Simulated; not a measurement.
Values are calculated unless marked as measured or tabulated.
Numerical settings for the actinium ion Ac+, [Rn] 7s2. Level of theory: scalar-relativistic Kohn-Sham, PBE, spin-polarised, spherical densities, point nucleus (a radial shooting solver on a logarithmic mesh with Libxc functionals). The defaults (mesh step 0.008 in ln r, mesh end at 40 bohr or more with all orbitals vanishing there, Anderson mixing 0.5 over 9 steps, residual threshold near 1e-9 with the energy settled to 1e-9 hartree or 1e-11 of itself, here a cap of 62 iterations) give E = -25703.689 hartree and 7s at -9.270 eV in 14 iterations. Run on one thread of a shared host, so times are rough (Arm Neoverse N1): 0.46 s of CPU time, 0.46 s wall, 14 iterations on 2686 mesh points. Changes against that run (0 stands for a change within the tolerance of the run):

setting                     iterations         converged  E (mhartree)  e(7s) (meV)  CPU (s)
mesh step in ln r 0.005             14               yes             0            0     0.71
mesh step in ln r 0.02              14               yes      +0.00123            0     0.21
mesh step in ln r 0.003             14               yes             0            0      1.2
mesh end (bohr) 8                   15               yes         +9.17         +292     0.45
mesh end (bohr) 2                   13  level above zero     +3.34e+04    +2.57e+05     0.36
residual threshold 0.1              10               yes             0      -0.0036     0.37
residual threshold 1e-05            10               yes             0      -0.0036     0.37
mixing 0.05                         19               yes             0            0     0.61
linear mixing, mixing 0.2           62                no             0            0      1.6
linear mixing, mixing 0.05          62                no         -52.4         -121      1.9
mixing history 20                   15               yes             0            0     0.49
iteration cap 8                      8                no      +0.00119       +0.188     0.29

Settled on a wrong energy, with an occupied level pushed above zero by the early mesh end: mesh end (bohr) 2 (+33.4 hartree). Apart from these: settings that end as converged yet miss the energy by more than 1 mhartree: mesh end (bohr) 8 (+0.00917 hartree). A mesh that ends early acts as a hard wall.
